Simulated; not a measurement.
Sg4+, 102 electrons, occupied as [Rn] 5f14 6d2 (the NIST ground configuration).

Calculated with a radial shooting solver on a logarithmic mesh with Libxc functionals: scalar-relativistic Kohn-Sham, LDA (Slater exchange, VWN5 correlation), spin-unpolarised, spherical densities, finite nucleus; Fermi nuclear charge, rms radius 5.97 fm (estimated from 0.836 A^(1/3) + 0.57 fm).

Energy parts (hartree):
| part | energy |
|---|---|
| total | -40432.1327 |
| kinetic | 51199.7912 |
| electron-nucleus | -105554.9153 |
| Hartree | 14517.0697 |
| exchange-correlation | -594.0783 |

Orbitals (lengths in bohr, moments of r in powers of bohr; r(max) is where P^2 peaks):
| orbital | occ. | eigenvalue (hartree) | <r> | <r^2> | r(max) | <1/r> |
|---|---|---|---|---|---|---|
| 1s | 2 | -6086.551 | 0.01088 | 0.0001704 | 0.006082 | 163.0 |
| 2s | 2 | -1207.703 | 0.04561 | 0.002495 | 0.03816 | 38.53 |
| 2p | 6 | -942.2050 | 0.04466 | 0.002456 | 0.03433 | 29.09 |
| 3s | 2 | -319.4677 | 0.1184 | 0.01611 | 0.1095 | 13.92 |
| 3p | 6 | -247.9799 | 0.1263 | 0.01855 | 0.1162 | 11.34 |
| 3d | 10 | -199.2251 | 0.1159 | 0.01570 | 0.09576 | 10.31 |
| 4s | 2 | -89.18643 | 0.2532 | 0.07237 | 0.2425 | 6.106 |
| 4p | 6 | -65.98658 | 0.2798 | 0.08885 | 0.2668 | 5.112 |
| 4d | 10 | -47.42035 | 0.2888 | 0.09578 | 0.2693 | 4.595 |
| 4f | 14 | -29.37838 | 0.2763 | 0.08823 | 0.2281 | 4.249 |
| 5s | 2 | -22.78808 | 0.5056 | 0.2858 | 0.4872 | 2.870 |
| 5p | 6 | -15.17626 | 0.5792 | 0.3765 | 0.5514 | 2.393 |
| 5d | 10 | -8.60901 | 0.6615 | 0.4964 | 0.6104 | 2.025 |
| 5f | 14 | -2.60168 | 0.8574 | 0.8687 | 0.7034 | 1.527 |
| 6s | 2 | -4.84189 | 1.076 | 1.292 | 0.9967 | 1.249 |
| 6p | 6 | -2.96903 | 1.345 | 2.023 | 1.212 | 0.9665 |
| 6d | 2 | -1.49148 | 1.879 | 3.989 | 1.620 | 0.6712 |
| 6f | 0 | -0.63059 | 3.480 | 13.63 | 3.041 | 0.3496 |
| 7s | 0 | -1.46231 | 2.420 | 6.485 | 2.247 | 0.5262 |
| 7p | 0 | -1.03983 | 3.036 | 10.22 | 2.844 | 0.4180 |
| 7d | 0 | -0.65377 | 4.167 | 19.41 | 3.981 | 0.3102 |

The highest occupied level is 6d at -40.585 eV. The electron density at the nucleus is 2.33e+07 e/bohr^3 (large components only). For comparison, the ionisation energy in NIST's Atomic Spectra Database is 47.2 eV (semi-empirical). In exact Kohn-Sham theory the highest level is minus the ionisation energy, but local and semilocal functionals leave it too shallow, through self-interaction and a potential that decays too fast; potentials with the right tail come closer. Summed over all electrons, <r^2> = 45.85 bohr^2, which gives a Langevin (diamagnetic) susceptibility term of -36.3 x 10^-6 cm^3/mol.

Beside tabulated values, note that spin-unpolarised runs miss the spin-polarisation part of the exchange energy of open shells, and scalar-relativistic runs lack spin-orbit coupling.

The run behind this took 0.27 s of wall time on one thread (processor not recorded).
